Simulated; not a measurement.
Gas-phase electronic energies from the program, PBE0-D4/def2-TZVP geometries. CCSD(T)/CBS is the MP2 limit (def2-TZVPP, def2-QZVPP) plus CCSD(T) − MP2 in def2-TZVPP, frozen cores. This one scheme is used for every species. DFT in def2-TZVPP. B3LYP here is the variant with VWN-RPA as its local correlation; programs differ in this. One conformer a species, not always the lowest.

`N[SiH2]S` + `BNC` → `BN(C)[SiH2]N` + H₂S  (ligand exchange at the Si–S bond)

(1) Is it downhill or uphill in electronic energy at CCSD(T)/CBS, and by how much? (Best estimate.)

(2) What do these levels give: PBE-D4, r2SCAN-D4, PBE0-D4, B3LYP-D4, B2PLYP, PBE0, CCSD/def2-TZVPP, HF/def2-QZVPP, SCS-MP2/def2-QZVPP, HF/CBS(def2), MP2/CBS(def2), CCSD/CBS(def2)? (Estimate.)

Largest T1 diagnostic among the species: 0.012.

Results:

(1) Computed: Uphill: ΔE = +0.15 eV.

(2) The program gave: PBE-D4 0.25, r2SCAN-D4 0.21, PBE0-D4 0.24, B3LYP-D4 0.16, B2PLYP 0.18, PBE0 0.28, CCSD/def2-TZVPP 0.11, HF/def2-QZVPP 0.19, SCS-MP2/def2-QZVPP 0.14, HF/CBS(def2) 0.19, MP2/CBS(def2) 0.16, CCSD/CBS(def2) 0.16 eV.

The D4 term adds −0.08 eV with B3LYP and −0.04 eV with PBE0; it sums over pairs of atoms, weighted by their polarisabilities, and B3LYP, whose exchange is more repulsive, gets the larger term. In def2-TZVPP, CCSD(T) changes the Hartree–Fock value by −0.09 eV (the triples alone add −0.01 eV) and MP2 changes it by −0.08 eV.

Wall-clock times of runs on species here (3 to 14 atoms): PBE-D4/def2-TZVPP single point (4 runs), 0.2 to 2.9 s each; r2SCAN-D4/def2-TZVPP single point (4 runs), 0.45 to 5 s each; MP2/def2-QZVPP single point (3 runs), 4.6 to 34 s each; PBE0-D4/def2-TZVP vibrational analysis (3 runs), 2.9 to 75 s each. They ran on 2 to 4 threads of Arm Neoverse V1 or Arm Neoverse V2 (where recorded). Some hosts were shared, so the times are rough. The program was a development build.
